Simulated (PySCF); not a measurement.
Geometries of 2 isomers of C3H7BrSi, from PBE0-D3(BJ)/def2-SVP geometry optimisation, gas phase (PySCF 2.14.0). One conformer each, no zero-point energy, no frequencies.

Question: Which isomer lies lower at this level?
A.
```xyz
12
angstrom
Br     1.660    1.828    2.181
Si     1.500    0.896    0.151
C     -0.293    0.586   -0.219
C     -1.268    0.165    0.854
C     -1.380    1.523    0.249
H      2.294   -0.366    0.183
H      2.117    1.844   -0.821
H     -0.453    0.133   -1.206
H     -0.902    0.094    1.883
H     -2.013   -0.589    0.587
H     -1.089    2.380    0.866
H     -2.203    1.723   -0.441
```
B.
```xyz
12
angstrom
Br     2.681    0.539   -1.007
Si     0.775    0.207    0.105
C     -0.780    1.093   -0.481
C     -1.502   -0.266   -0.259
C     -0.312   -1.264   -0.348
H      1.090    0.342    1.557
H     -1.184    1.968    0.046
H     -0.701    1.331   -1.553
H     -2.317   -0.468   -0.974
H     -1.947   -0.298    0.748
H     -0.132   -1.583   -1.387
H     -0.361   -2.156    0.291
```

Answer: B. That is `Br[SiH]1CCC1`, 10.5 kcal/mol below the other.

| SMILES | atoms numbered as above | E (Eh) | relative (kcal/mol) | relative (kJ/mol) | dipole (D) |
| --- | --- | --- | --- | --- | --- |
| Br[SiH]1CCC1 | [Br:1][SiH:2]1[CH2:3][CH2:4][CH2:5]1 | -2981.17574 | 0.0 | 0.0 | 1.90 |
| Br[SiH2]C1CC1 | [Br:1][SiH2:2][CH:3]1[CH2:4][CH2:5]1 | -2981.15894 | 10.5 | 44.1 | 2.00 |

As drawn, the lower has a four-membered ring, which the higher lacks; the higher has a three-membered ring, which the lower lacks.

Time and hardware: of two timed runs behind this (PBE0-D3(BJ)/def2-SVP geometry optimisation; inputs of 12 atoms), the shorter took 35 s of wall time and the longer 92 s, on one thread of Arm Neoverse V1 or Intel Xeon Platinum 8488C. The hosts were shared with other jobs.
